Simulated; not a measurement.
`[F][In]([F])[SiH3]` + `[CH3][Mo](=[NH])(=[NH])[Cl]` → `[CH3][In]([F])[SiH3]` + `[NH]=[Mo](=[NH])([F])[Cl]`  (redistribution)

Program: an electronic-structure code. Geometries: PBE0-D4/def2-TZVP. ΔE: electronic, gas phase. CBS: MP2 limit from def2 TZ/QZ plus the TZ coupled-cluster correction, frozen cores. Functionals use def2-TZVPP. Elements past krypton have def2 core potentials. For In, Mo outer-core shells are correlated without core-valence functions, which leaves a few kJ/mol of doubt a bond. Each species was taken in one conformer, which may not be the lowest.

`[F][In]([F])[SiH3]`:

Cartesian coordinates in Å:
```
F 2.338 1.650 0.626
In 1.311 0.121 0.003
F 2.613 -1.172 -0.638
Si -1.219 -0.121 0.007
H -1.558 -1.563 0.033
H -1.729 0.513 -1.234
H -1.756 0.571 1.202
```

`[CH3][Mo](=[NH])(=[NH])[Cl]`:

Cartesian coordinates in Å:
```
C -1.054 -1.064 -0.272
Mo 0.665 0.097 0.056
N 0.562 1.321 -1.145
N 0.411 0.767 1.618
Cl 2.601 -1.105 -0.080
H -1.978 -0.489 -0.208
H -0.971 -1.501 -1.271
H -1.069 -1.853 0.487
H 0.518 2.286 -1.447
H 0.315 1.541 2.262
```

`[CH3][In]([F])[SiH3]`:

Z-matrix (Å, degrees):
```
C
In 1 2.137
H 1 1.091 2 108.5
H 1 1.091 2 108.5 3 117.5
H 1 1.089 2 112.2 3 -121.2
F 2 1.977 1 108.0 3 -61.5
Si 2 2.561 1 143.9 3 118.4
H 7 1.487 2 109.4 1 119.9
H 7 1.487 2 109.4 1 -120.8
H 7 1.488 2 111.7 1 -0.4
```

`[NH]=[Mo](=[NH])([F])[Cl]`:

```xyz
7

N    -0.406   -1.290   -0.586
Mo   -0.421    0.303    0.044
N     1.197    0.822    0.255
F    -1.251    1.421   -1.183
Cl   -1.381    0.213    2.099
H     0.065   -2.138   -0.874
H     2.198    0.670    0.244
```

Q: Is it downhill or uphill in electronic energy at CCSD(T)/CBS, and by how much? (Estimate.)

A: Computed: Downhill: ΔE = -0.30 eV.

Q: What do these levels give: PBE-D4, revPBE-D4, r2SCAN, PBE0, r2SCANh, r2SCAN0, HF/def2-SVP, MP2/def2-SVP, SCS-MP2/def2-TZVPP, CCSD/def2-TZVPP, CCSD(T)/def2-TZVPP, CCSD/CBS(def2)? (An estimate is asked.)

A: The calculation gave: PBE-D4 -0.47, revPBE-D4 -0.44, r2SCAN -0.47, PBE0 -0.46, r2SCANh -0.46, r2SCAN0 -0.44, HF/def2-SVP -0.36, MP2/def2-SVP -0.27, SCS-MP2/def2-TZVPP -0.35, CCSD/def2-TZVPP -0.35, CCSD(T)/def2-TZVPP -0.37, CCSD/CBS(def2) -0.29 eV.

Largest T1 diagnostic among the species: 0.021, so the coupled-cluster value is less sure than usual.

The D4 term adds +0.04 eV with B3LYP and +0.02 eV with PBE0; it sums over pairs of atoms, weighted by their polarisabilities, and B3LYP, whose exchange is more repulsive, gets the larger term. From PBE to PBE0 (25 % exact exchange), in def2-TZVPP and without D4, ΔE moves by +0.04 eV.

B3LYP here is the variant with VWN-RPA as its local correlation; programs differ in this.

Wall-clock times of runs on species here (7 to 10 atoms): revPBE-D4/def2-TZVPP single point (4 runs), 1.1 to 2 s each on 2 to 4 threads; PBE-D4/def2-TZVPP single point (4 runs), 1.4 to 2.8 s each on 2 to 4 threads; PBE0-D4/def2-TZVPP single point (4 runs), 1.6 to 2.9 s each on 2 to 4 threads; PBE0-D4/def2-TZVP relaxation (4 runs), 16 to 34 s each on 2 to 4 threads; CCSD(T)/def2-TZVPP single point (4 runs), 2.5 s to 3.4 min each on 2 to 4 threads, plus one NVIDIA H100 GPU for one of the runs; PBE0-D4/def2-TZVP vibrational analysis (4 runs), 67 s to 1.8 min each on 2 to 4 threads. They ran on AMD EPYC 7R13 or Intel Xeon 6975P-C (where recorded). Some hosts and some GPUs were shared, and the program was a development build.
